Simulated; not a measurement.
Someone proposes this structure and relaxes it. [InCl3]+ (intended: bonds In1–Cl2, In1–Cl3, In1–Cl4), every atom displaced at random, sigma 0.30 A.

```xyz
4

In     0.1408     0.0749    -0.2547
Cl     2.1763    -0.1419    -0.5090
Cl    -0.7041    -1.3049     2.3849
Cl    -1.6130     1.3719    -1.6212
```
Charge +1, spin multiplicity 2.

Calculation: PBE0/def2-TZVP with def2 ECPs, unrestricted.

After 17 energy evaluations the energy has fallen by 172.7 kJ/mol and the intended bonds are there. Against the start: Newly counted as bonds: In1–Cl3 (3.10 → 2.37 Å). The end point (C2v): minimum.

Final geometry:
Bond lengths (Å): In1–Cl2 2.368, In1–Cl3 2.367, In1–Cl4 2.220; angles (°): Cl2–In1–Cl3 70.8, Cl2–In1–Cl4 144.6, Cl3–In1–Cl4 144.7.

At the end point <S²> = 0.76. Spin–orbit coupling is left out, which matters for heavy atoms. Bonds are judged by distance (1.2 times the sum of covalent radii, 1.32 for bridging hydrogen, 1.5 where pieces are held stiffly; atoms across a flat four-ring of two O, N, S or halogen bridges, and doubly bridged s-block atoms, are not joined).
